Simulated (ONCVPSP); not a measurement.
## Plane-wave convergence, ONCV potential for P

```json
{
  "Element": "phosphorus (P)",
  "Generator": "ONCVPSP 4.0.1",
  "Type": "optimised norm-conserving Vanderbilt (ONCV)",
  "Functional": "LDA (Perdew-Wang 92)",
  "Relativity": "non-relativistic",
  "Frozen core": "[Ne]",
  "Valence charge": "5",
  "Reference configuration": "3s2 3p3",
  "Partial waves": "3s: rc 1.70 bohr, ncon 5, nbas 9, qcut 4 1/bohr, 2 projectors, debl 0.6 Ha; 3p: rc 1.35 bohr, ncon 4, nbas 7, qcut 4.9 1/bohr, 2 projectors, debl 0.9 Ha",
  "Local potential": "polynomial inside 1.20 bohr (lpopt 5, dvloc0 0 Ha)",
  "Core correction": "polynomial model core, fcfact 0.55"
}
```

Problem. For each optimised wave give the share of its norm inside rc, the residual kinetic energy above qcut (Ha) and the cutoffs (Ha) for errors of 10, 1, 0.1 and 0.01 mHa per electron.

Solution.

```
         wave  norm inside rc  residual KE  10 mHa  1 mHa  0.1 mHa  0.01 mHa
           3s           0.448      3.5e-03     6.4   16.9     64.9      77.9
s projector 2           0.074      1.0e-03     4.4    8.1     27.3      89.9
           3p           0.137      8.4e-04     3.1    5.8     72.3      87.4
p projector 2           0.110      8.1e-03     4.5   48.9    101.1     116.5
```

The occupied waves need 17 Ha and 72 Ha for 1 and 0.1 mHa. The cutoffs count occupied waves only; projector 2 of the p channel, the hardest unoccupied one, needs 49 Ha at the loose tolerance. Note: ghosts flagged at negative energy: p at -2691.9 eV; GHOST(+) flagged for s at 118.3 eV. A true bound ghost makes a file unfit for plane-wave use.

Time and hardware: the ONCVPSP run behind this took 2.8 s of wall time on one thread (processor not recorded).
